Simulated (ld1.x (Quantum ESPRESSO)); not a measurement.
## Np (Z = 93): TM pseudisation with PBE, scalar-relativistic reference atom.

```json
{
 "Element": "Np (Z = 93)",
 "Generator": "ld1.x (Quantum ESPRESSO) 7.5",
 "Type": "norm-conserving Troullier–Martins (Kleinman–Bylander form)",
 "Functional": "PBE",
 "Relativity": "scalar-relativistic",
 "Frozen core": "[Xe] 4f14 5d10 6s2",
 "Valence charge": "13",
 "Reference configuration": "5f4 6p6 6d1 7s2 7p0",
 "Partial waves": "7s (bound): rc 3.00 bohr; 6d (bound): rc 3.20 bohr; 5f (bound): rc 1.00 bohr; 6p (bound): rc 2.60 bohr",
 "Local potential": "the p channel",
 "Core correction": "a·sin(br)/r model core, default radius (core density twice the valence density)"
}
```

(1) Estimate the cutoffs (Ry, on a coarse ladder) from which the occupation-weighted sum of valence levels, in a spherical-Bessel basis at the reference potential, stays within 10 and 1 mRy of its value at 400 Ry.

(2) What does a ghost test show?

(3) Which valence shell sets the plane-wave cutoff?

Answers

(1) 180 Ry and 230 Ry.

(2) Ghost state, extra bound levels that the all-electron valence spectrum of the same l lacks: s at -13.3 eV. A true bound ghost makes a file unfit for plane-wave use.

(3) 5f: its level needs 200 Ry to come within 1 mRy, against 18 Ry for 6p.

Its largest configuration-test error is -68 meV (5f3 6p6 6d2 7s2 7p0). 3 of 7 tests not solved or not reliable. Not counted: 5f4 6p6 6d1 7s1 7p1 (solver errors, printed error -1.8 eV); 5f4 6p5 6d1 7s2 7p0 (solver errors, printed error -1102 eV); 5f4 6p6 6d0 7s2 7p1 (solver errors, printed error -1.9 eV).

Time and hardware: the calculation behind this took 3.3 s (wall time) on one thread (processor not recorded).
